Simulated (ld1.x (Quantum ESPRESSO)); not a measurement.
Pseudopotential generation for arsenic (As): ultrasoft, Wu–Cohen, scalar-relativistic.

```json
{
 "Element": "As",
 "Generator": "ld1.x (Quantum ESPRESSO) 7.5",
 "Type": "ultrasoft",
 "Functional": "Wu–Cohen",
 "Relativity": "scalar-relativistic",
 "Frozen core": "[Ne]",
 "Valence charge": "23",
 "Reference configuration": "3s2 3p6 3d10 4s2 4p2 (charge +1)",
 "Partial waves": "3s (bound): rcut 1.00, rcutus 1.06 bohr; 4s (bound): rcut 1.00, rcutus 1.06 bohr; 3p (bound): rcut 0.90, rcutus 1.00 bohr; 4p (bound): rcut 0.90, rcutus 1.00 bohr; 3d (bound): rcut 0.52, rcutus 0.64 bohr; 3d channel at 0.5 Ry: rcut 0.52, rcutus 0.64 bohr",
 "Local potential": "all-electron potential smoothed inside 0.64 bohr (lloc = -1)",
 "Core correction": "a·sin(br)/r model core inside 0.35 bohr",
 "Augmentation charge": "PSQ, inside the norm-conserving radii"
}
```

All-electron outer shells of the reference configuration (Wu–Cohen, scalar-relativistic, ld1.x):

```tsv
shell	level (eV)	outermost node (bohr)	outermost maximum (bohr)
2p	-1313.57	–	0.14
3s	-199.80	0.25	0.52
3p	-143.34	0.22	0.52
3d	-50.42	–	0.47
4s	-23.43	0.73	1.59
4p	-13.38	0.78	1.90
```

Is the overlap operator S = 1 + Σ q|β⟩⟨β| positive definite (Bessel basis up to 400 Ry)?

No: its lowest eigenvalue is -0.381, in the p channel, so the generalised eigenproblem breaks down once the basis is large enough.

Its largest configuration-test error is -18 meV (3s2 3p6 3d10 4s2 4p0). Test run stopped at test 4 of 7 (negative rho).

The ghost test of this file was not conclusive. Its overlap operator is not positive definite in a basis up to 400 Ry (lowest eigenvalue p -0.38), so the file is unfit for use: the generalised eigenproblem breaks down once the basis is large enough, and its test numbers describe a broken file.

The calculation behind this took 1.4 s (wall time) on one thread (processor not recorded).
